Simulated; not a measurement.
Program: an electronic-structure code. Geometries: PBE0-D4/def2-TZVP. ΔE: electronic, gas phase. CCSD(T)/CBS adds triple-zeta CCSD(T) − MP2 to the extrapolated MP2 energy (def2 sets, frozen cores). This one scheme is used for every species. DFT in def2-TZVPP. For Ge outer-core shells are correlated without core-valence functions, which leaves a few kJ/mol of doubt a bond. Scalar relativity is left out up to krypton. One conformer a species, not always the lowest.

`C[SiH2][GeH2][PH2]` + H–F → `C[SiH2][GeH2][F]` + PH₃  (cleavage of the Ge–P bond)

(1) Is it downhill or uphill in electronic energy at CCSD(T)/CBS, and by how much? (Estimate.)

(2) What do these levels give: r2SCAN-D4, PBE0-D4, ωB97X-V, ωB97M-V, PBE, r2SCAN, HF/def2-TZVPP, SCS-MP2/def2-TZVPP, HF/def2-QZVPP, SCS-MP2/def2-QZVPP, HF/CBS(def2), MP2/CBS(def2)? (Best estimate.)

Largest T1 diagnostic among the species: 0.013.

Answers

(1) The program gave: Downhill: ΔE = -0.19 eV.

(2) The calculation gave: r2SCAN-D4 -0.29, PBE0-D4 -0.16, ωB97X-V -0.36, ωB97M-V -0.32, PBE -0.25, r2SCAN -0.31, HF/def2-TZVPP -0.58, SCS-MP2/def2-TZVPP -0.31, HF/def2-QZVPP -0.60, SCS-MP2/def2-QZVPP -0.29, HF/CBS(def2) -0.61, MP2/CBS(def2) -0.13 eV.

In def2-TZVPP, CCSD(T) changes the Hartree–Fock value by +0.34 eV (the triples alone add +0.04 eV) and MP2 changes it by +0.40 eV. The D4 term adds +0.12 eV with B3LYP and +0.07 eV with PBE0; it sums over pairs of atoms, weighted by their polarisabilities, and B3LYP, whose exchange is more repulsive, gets the larger term.

B3LYP here is the variant with VWN-RPA as its local correlation; programs differ in this.

Wall-clock times of runs on species here (2 to 13 atoms): PBE0-D4/def2-TZVPP single point (4 runs), 0.15 to 17 s each; wB97X-V/def2-TZVPP single point (4 runs), 0.4 to 39 s each; PBE0-D4/def2-TZVP vibrational analysis (3 runs), 1.2 s to 2.4 min each; CCSD(T)/def2-TZVPP single point (4 runs), 0.25 s to 12 min each. They ran on 2 to 4 threads of AMD EPYC or Arm Neoverse V2 (where recorded). Some hosts were shared with other jobs. The program was a development build.
